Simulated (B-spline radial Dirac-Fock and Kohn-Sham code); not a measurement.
## How the binding energies of Es⁶⁵⁺ add up

System: einsteinium as Es⁶⁵⁺, [Ar] 3d10 4s2 4p4; nuclear rms radius 5.8505 fm (A = 252).

Level of theory: Dirac-Fock (average of configuration) total-energy differences with a finite nucleus, the Breit interaction including its frequency dependence, and self-energy and vacuum-polarisation corrections; an atomic code on a B-spline grid. Correlation energy is missing from these numbers. Energies are counted from the vacuum level. Subshells whose hole state is unreliable or did not converge are left out.

All terms are in eV, carry their sign (relaxation lowers the binding energy) and add up to the binding energy; ⟨r⟩ is the mean radius of the orbital in the initial state.

```csv
subshell,−ε (Koopmans),relaxation,Breit,self-energy,vacuum polarisation,binding energy,⟨r⟩ (bohr)
K (1s),143588.1,-67.33,-624.41,-463.56,129.68,142562.5,0.012
L1 (2s),31076.9,-25.19,-82.34,-80.23,21.93,30911.1,0.050
L2 (2p1/2),30169.1,-30.88,-134.49,-10.32,3.40,29996.8,0.040
M1 (3s),10944.7,-5.30,-18.74,-19.54,5.38,10906.5,0.129
M2 (3p1/2),10541.8,-6.28,-30.14,-3.11,0.94,10503.2,0.121
M4 (3d3/2),8569.9,-6.53,-13.51,1.04,-0.22,8550.7,0.120
M5 (3d5/2),8302.8,-5.83,-9.31,0.39,-0.20,8287.8,0.125
N1 (4s),5281.2,-0.65,-6.42,-6.60,1.82,5269.3,0.259
"N2,3 (4p)",4786.3,-0.63,-6.58,-0.88,0.06,4778.3,0.279
```

For the deepest level, K (1s), the Breit terms make up -0.438 % of the binding energy, QED -0.234 % and orbital relaxation -0.047 %.

Spin-orbit splittings: 3d 262.8 eV.

Going to the tabulated ground configuration of the next ion removes an electron from N2,3 (4p), computed at 4778.3 eV. NIST lists 4620 ± 30 eV as the ionisation energy of this species (theoretical), -158.30 eV from the computed value. Where a p, d or f shell is open in either ion the computed value averages over both j values and all terms, while the table refers to the lowest levels; that difference holds spin-orbit splitting (largest in heavy or highly charged ions), term energies where several electrons share open shells, and correlation, and it can reach 10 % or more.
